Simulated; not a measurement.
Reactions of CH6AlN3O, SMILES `N=[C](O)[Al]([NH2])[NH2]`.

Gas-phase electronic energies from the program, PBE0-D4/def2-TZVP geometries. CCSD(T)/CBS is the MP2 limit (def2-TZVPP, def2-QZVPP) plus CCSD(T) − MP2 in def2-TZVPP, frozen cores. This one scheme is used for every species, atoms too. Functionals use def2-TZVPP. Open shells (•) are unrestricted, without spin–orbit coupling. Spin–orbit coupling would lower the free atoms: a little for Al, C, O. For Br outer-core shells are correlated without core-valence functions, so the limit isn't a true one: a few kJ/mol of doubt a bond, and 10 to 20 or more in all where bonds break to atoms. Scalar relativity is left out up to krypton. Each species was taken in one conformer, which may not be the lowest.

```csv
reaction,ωB97M-V (kcal/mol),PBE0-D4 (kcal/mol),r2SCAN-D4 (kcal/mol),CCSD(T)/CBS(def2) (kcal/mol)
`N=[C](O)[Al]([NH2])[NH2]` + H₂O → `[NH2][Al]([NH2])[OH]` + `N=CO`,-33.3,-32.2,-33.9,-33.0
`N=[C](O)[Al]([NH2])[NH2]` + NH₃ → `[NH2][Al]([NH2])[NH2]` + `N=CO`,-20.6,-20.1,-20.8,-20.9
`N=[C](O)[Al]([NH2])[NH2]` + `COCS` → `C[O][Al]([NH2])[NH2]` + `N=C(O)CS`,-42.7,-42.0,-42.4,-43.6
`N=[C](O)[Al]([NH2])[NH2]` + CH₃NH₂ → `CNC(=N)O` + `[NH2][AlH][NH2]`,-2.9,-4.0,-3.9,-1.3
`N=[C](O)[Al]([NH2])[NH2]` + H–F → `[NH2][Al]([NH2])[F]` + `N=CO`,-46.9,-45.4,-47.7,-46.4
`N=[C](O)[Al]([NH2])[NH2]` + `[SiH3]OCS` → `[NH2][Al]([NH2])[O][SiH3]` + `N=C(O)CS`,-56.6,-55.9,-57.0,-57.8
`N=[C](O)[Al]([NH2])[NH2]` + HBr → `[NH2][Al]([NH2])[Br]` + `N=CO`,-42.2,-42.6,-42.9,-42.5
`N=[C](O)[Al]([NH2])[NH2]` + H₂S → `[NH2][Al]([NH2])[SH]` + `N=CO`,-28.1,-29.3,-29.3,-28.6
`N=[C](O)[Al]([NH2])[NH2]` → Al• + C• + 6 H• + 3 N• + O•,1074.0,1065.6,1064.9,1068.3
`N=[C](O)[Al]([NH2])[NH2]` + H₂ → `[NH2][AlH][NH2]` + `N=CO`,-7.4,-7.8,-6.5,-6.9
```

Largest T1 diagnostic: 0.018, for Al•.

Wall-clock times of runs on species here (2 to 12 atoms): PBE0-D4/def2-TZVPP single point (21 runs), 0.05 to 4.1 s each; PBE0-D4/def2-TZVP vibrational analysis (18 runs), 0.15 s to 3.6 min each. They ran on 2 to 4 threads of various AMD EPYC, Arm Neoverse and Intel Xeon processors (where recorded). Some hosts were shared, so the times are rough. The program was a development build.
